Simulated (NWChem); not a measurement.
# C3H6O2; SMILES CC1OCO1

```xyz
11

C      0.2663     1.7426     0.0000
C     -0.4573     0.4284     0.0000
O     -0.0573    -0.4685    -1.0245
C      0.2390    -1.3883     0.0000
O     -0.0573    -0.4685     1.0245
H      1.3524     1.5755     0.0000
H     -0.0117     2.3223     0.8927
H     -0.0117     2.3223    -0.8927
H     -1.5587     0.5774     0.0000
H      1.2940    -1.7272     0.0000
H     -0.4355    -2.2701     0.0000
```
Atoms are numbered in this order, from 1.

Results from NWChem. All runs use the structure optimised with PBE0/def2-SVP. Total energies compare along this basis series because the functional is fixed.

| level | basis functions | energy (Ha) | highest occupied level (eV) | orbital gap (eV) | dipole (D) | relative time |
|---|---|---|---|---|---|---|
| PBE/def2-SVP | 100 | -267.8138 | -5.47 | 6.26 | 0.37 | 1 |
| PBE/def2-SVPD | 154 | -267.8376 | -5.76 | 5.87 | 0.40 | 3 |
| PBE/def2-TZVP | 191 | -268.1229 | -5.65 | 5.94 | 0.37 | 3 |
| PBE/def2-TZVPP | 239 | -268.1249 | -5.65 | 5.93 | 0.38 | 5 |

Relative times are rough (shared machine, one core).
